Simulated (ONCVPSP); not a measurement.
## Cutoff test, Fr, ONCV

| Item | Value |
| --- | --- |
| Element | francium (Fr) |
| Generator | ONCVPSP 4.0.1 |
| Type | optimised norm-conserving Vanderbilt (ONCV) |
| Functional | PBE |
| Relativity | fully relativistic |
| Frozen core | [Xe] 4f14 5d10 |
| Valence charge | 9 |
| Reference configuration | 6s2 6p6 7s1 |
| Partial waves | 6s+7s: rc 2.25 bohr, ncon 3, nbas 6, qcut 4.6 1/bohr, 2 projectors; 6p: rc 3.45 bohr, ncon 4, nbas 8, qcut 3.8 1/bohr, 2 projectors, debl 0.3 Ha; d scattering state at 0.37 Ha: rc 2.85 bohr, ncon 4, nbas 9, qcut 3.5 1/bohr, 2 projectors, debl 3 Ha; f scattering state at 0.36 Ha: rc 3.25 bohr, ncon 3, nbas 6, qcut 3.1 1/bohr, 3 projectors, debl 0.3 Ha |
| Local potential | polynomial inside 1.45 bohr (lpopt 5, dvloc0 4 Ha) |
| Core correction | none |

Open shells are filled in proportion to 2j + 1.

In the p channel the program set the typed energies aside and used -0.404, 0.250 Ha (j = l + 1/2; the other j can differ).

Problem. For each optimised wave give the share of its norm inside rc, the residual kinetic energy above qcut (Ha) and the cutoffs (Ha) for errors of 10, 1, 0.1 and 0.01 mHa per electron.

Solution.

```json
{"wave": "6s", "norm inside rc": "0.814", "residual KE": "3.0e-05", "10 mHa": "6.2", "1 mHa": "8.2", "0.1 mHa": "9.6", "0.01 mHa": "19.5"}
{"wave": "7s", "norm inside rc": "0.034", "residual KE": "7.4e-06", "10 mHa": "4.0", "1 mHa": "6.8", "0.1 mHa": "8.7", "0.01 mHa": "10.7"}
{"wave": "6p j=3/2", "norm inside rc": "0.900", "residual KE": "2.8e-07", "10 mHa": "2.1", "1 mHa": "2.9", "0.1 mHa": "3.8", "0.01 mHa": "5.1"}
{"wave": "p projector 2 j=3/2", "norm inside rc": "0.225", "residual KE": "6.5e-06", "10 mHa": "2.0", "1 mHa": "2.9", "0.1 mHa": "5.3", "0.01 mHa": "7.3"}
{"wave": "6p j=1/2", "norm inside rc": "0.957", "residual KE": "3.0e-08", "10 mHa": "3.0", "1 mHa": "4.0", "0.1 mHa": "5.0", "0.01 mHa": "5.8"}
{"wave": "p projector 2 j=1/2", "norm inside rc": "0.257", "residual KE": "3.4e-06", "10 mHa": "2.7", "1 mHa": "3.7", "0.1 mHa": "4.8", "0.01 mHa": "6.1"}
{"wave": "d projector 1 j=5/2", "norm inside rc": "0.218", "residual KE": "3.0e-05", "10 mHa": "2.0", "1 mHa": "2.9", "0.1 mHa": "4.2", "0.01 mHa": "13.9"}
{"wave": "d projector 2 j=5/2", "norm inside rc": "0.188", "residual KE": "1.4e-02", "10 mHa": "6.6", "1 mHa": "19.2", "0.1 mHa": "45.3", "0.01 mHa": "51.4"}
{"wave": "d projector 1 j=3/2", "norm inside rc": "0.304", "residual KE": "1.3e-05", "10 mHa": "2.0", "1 mHa": "2.9", "0.1 mHa": "3.8", "0.01 mHa": "7.3"}
{"wave": "d projector 2 j=3/2", "norm inside rc": "0.194", "residual KE": "1.1e-02", "10 mHa": "6.2", "1 mHa": "16.8", "0.1 mHa": "45.1", "0.01 mHa": "51.0"}
{"wave": "f projector 1 j=7/2", "norm inside rc": "0.467", "residual KE": "1.9e-02", "10 mHa": "6.0", "1 mHa": "15.1", "0.1 mHa": "29.8", "0.01 mHa": "65.2"}
{"wave": "f projector 2 j=7/2", "norm inside rc": "0.195", "residual KE": "4.5e-02", "10 mHa": "5.8", "1 mHa": "10.9", "0.1 mHa": "17.0", "0.01 mHa": "33.6"}
{"wave": "f projector 3 j=7/2", "norm inside rc": "0.155", "residual KE": "8.4e-02", "10 mHa": "6.9", "1 mHa": "22.2", "0.1 mHa": "28.0", "0.01 mHa": "46.1"}
{"wave": "f projector 1 j=5/2", "norm inside rc": "0.268", "residual KE": "5.3e-03", "10 mHa": "4.3", "1 mHa": "12.5", "0.1 mHa": "20.5", "0.01 mHa": "44.1"}
{"wave": "f projector 2 j=5/2", "norm inside rc": "0.191", "residual KE": "6.1e-02", "10 mHa": "6.6", "1 mHa": "15.7", "0.1 mHa": "19.7", "0.01 mHa": "27.4"}
{"wave": "f projector 3 j=5/2", "norm inside rc": "0.156", "residual KE": "9.9e-02", "10 mHa": "7.3", "1 mHa": "24.5", "0.1 mHa": "34.3", "0.01 mHa": "63.6"}
```

The occupied waves need 8.2 Ha and 9.6 Ha for 1 and 0.1 mHa. The cutoffs count occupied waves only; projector 3 of the f channel, the hardest unoccupied one, needs 24 Ha at the loose tolerance. Note: ghosts flagged at negative energy: f7/2 at -222.0 eV, f5/2 at -363.1 eV; GHOST(+) flagged for s at 0.55 eV, p3/2 at 49.6 eV, d5/2 at 132.5 eV, d3/2 at 133.0 eV, f7/2 at 356.3 eV. A true bound ghost makes a file unfit for plane-wave use. 1 of 4 tests not solved or not reliable.

Time and hardware: the ONCVPSP run behind this needed 11 s on one thread (processor not recorded).
